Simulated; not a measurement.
Reactions of `[NH2][Al]([OH])[Br]`.

Calculated with an electronic-structure code (gas phase, PBE0-D4/def2-TZVP geometries, no zero-point term in ΔE). CCSD(T)/CBS adds triple-zeta CCSD(T) − MP2 to the extrapolated MP2 energy (def2 sets, frozen cores). This one scheme is used for every species, atoms too. Functionals use def2-TZVPP. No spin–orbit coupling; open shells (•) take unrestricted orbitals. Spin–orbit coupling would lower the free atoms: a little for Al, O; clearly for Br. Bonds to Br, Ge, Mg are less sure, by a few kJ/mol each and by 10 to 20 or more in all where they break to atoms, as the def2 sets lack core-valence functions. Scalar relativity is left out up to krypton. Each species was taken in one conformer, which may not be the lowest.

```tsv
reaction	B2PLYP (kcal/mol)
`[NH2][Al]([OH])[Br]` + `C[SiH2]O` → `[NH2][AlH][Br]` + `OC[SiH2]O`	58.9
`[NH2][Al]([OH])[Br]` + H–F → `[NH2][Al]([OH])[F]` + HBr	-6.4
`[NH2][Al]([OH])[Br]` → `[NH2][Al][OH]`• + Br•	104.8
`[NH2][Al]([OH])[Br]` + `C[SiH](O)O[SiH3]` → `[NH2][AlH][OH]` + `C[Si](O)(Br)O[SiH3]`	11.9
`[NH2][Al]([OH])[Br]` + HBr → `[OH][Al]([Br])[Br]` + NH₃	-16.1
`[NH2][Al]([OH])[Br]` + `[F][Mg][Cl]` → `[OH][Al]([F])[Br]` + `[NH2][Mg][Cl]`	6.5
`[NH2][Al]([OH])[Br]` + `F[Si]Br` → `[NH2][Al]([Br])[Br]` + `O[Si]F`	-11.8
`[NH2][Al]([OH])[Br]` + `O=[CH][GeH2][Cl]` → `[NH2][Al]([OH])[CH]=O` + `[Cl][GeH2][Br]`	17.7
`[NH2][Al]([OH])[Br]` → Al• + Br• + 3 H• + N• + O•	583.0
`[NH2][Al]([OH])[Br]` + `C=N[CH](F)[GeH3]` → `C=[N][Al]([NH2])[OH]` + `F[CH]([GeH3])Br`	27.7
```

(1) Give the CCSD(T)/CBS values in the same order. (An estimate is asked.)

Largest T1 diagnostic: 0.018, for Al•.

## Answers

(1) Computed: 59.2, -4.3, 110.5, 11.1, -17.1, 6.6, -12.5, 18.4, 595.0, 28.8 kcal/mol.

Wall-clock times of runs on species here (2 to 13 atoms): PBE0-D4/def2-TZVPP single point (25 runs), 0.15 to 14 s each on 2 to 4 threads, plus one NVIDIA H100 GPU for 2 of the runs; PBE0-D4/def2-TZVP vibrational analysis (20 runs), 1.2 s to 3.2 min each on 2 to 4 threads. They ran on various AMD EPYC, Arm Neoverse and Intel Xeon processors (where recorded). Some hosts and some GPUs were shared with other jobs. The program was a development build.
